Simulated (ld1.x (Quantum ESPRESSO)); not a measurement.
**Before and after: TM potential for radium (Ra)**

| Quantity | Value |
| --- | --- |
| Element | radium (Ra) |
| Generator | ld1.x (Quantum ESPRESSO) 7.5 |
| Type | norm-conserving Troullier–Martins (Kleinman–Bylander form) |
| Functional | PBE |
| Relativity | scalar-relativistic |
| Frozen core | [Rn] |
| Valence charge | 2 |
| Reference configuration | 6d0 7s1 7p1 |
| Partial waves | 7s (bound): rc 4.20 bohr; 6d (bound, empty): rc 3.75 bohr; 7p (bound): rc 3.85 bohr |
| Local potential | the p channel |
| Core correction | Bessel-smoothed model core inside 3.55 bohr |

All-electron outer shells of the reference configuration (PBE, scalar-relativistic, ld1.x):

| shell | level (eV) | outermost node (bohr) | outermost maximum (bohr) |
| --- | --- | --- | --- |
| 6s | -36.36 | 0.86 | 1.53 |
| 6p | -17.92 | 0.98 | 1.84 |
| 7s | -4.02 | 1.99 | 4.00 |
| 6d | -2.20 | 1.22 | 2.89 |
| 7p | -1.61 | 2.54 | 5.67 |

Change: wave 7s (bound): rc 4.20 bohr becomes 7s (bound): rc 6.28 bohr.

Cutoffs: the cutoffs (Ry, on a coarse ladder) from which the occupation-weighted sum of valence levels, in a spherical-Bessel basis at the reference potential, stays within 10 and 1 mRy of its value at 400 Ry; they do not see the model core or the augmentation charge, which bear on the density cutoff. Errors are all-electron minus pseudo energies relative to the spin-unpolarised reference configuration.

Question: Predict the effect on cutoff, ghosts and configuration errors.

Answer: Both files are so soft that the ladder of cutoffs tells neither apart; both files keep a bound ghost (s); of the 7 tests that both files solve, the error grows in 4 and shrinks in 3 by more than 15 % and 0.3 meV (median size 10.1 → 32.4 meV).

```tsv
quantity	base	changed
cutoff, loose	6 Ry	6 Ry
cutoff, tight	8 Ry	8 Ry
bound ghosts	s	s
error for 6d0 7s2 7p0, meV [ΔE -2.34 eV]	-10	-43
error for 6d0 7s1 7p0, meV [ΔE 3.10 eV]	-2.7	-0.3
error for 6d0 7s1.5 7p0, meV [ΔE -0.17 eV]	-3.6	-16
error for 6d1 7s0 7p0, meV [ΔE 4.74 eV]	-33	-3.8
error for 6d0 7s0 7p2, meV [ΔE 2.47 eV]	0.0	-38
error for 6d0.5 7s1.5 7p0, meV [ΔE -1.35 eV]	-22	-39
error for 6d1 7s1 7p0, meV [ΔE -0.36 eV]	-41	-32
```

 A true bound ghost makes a file unfit for plane-wave use even where its test errors are small: the radial tests pick states by their node count and pass the ghost by.

Of two timed runs behind this, the shorter needed 2.2 s of wall time and the longer 3.2 s, on one thread (processor not recorded).
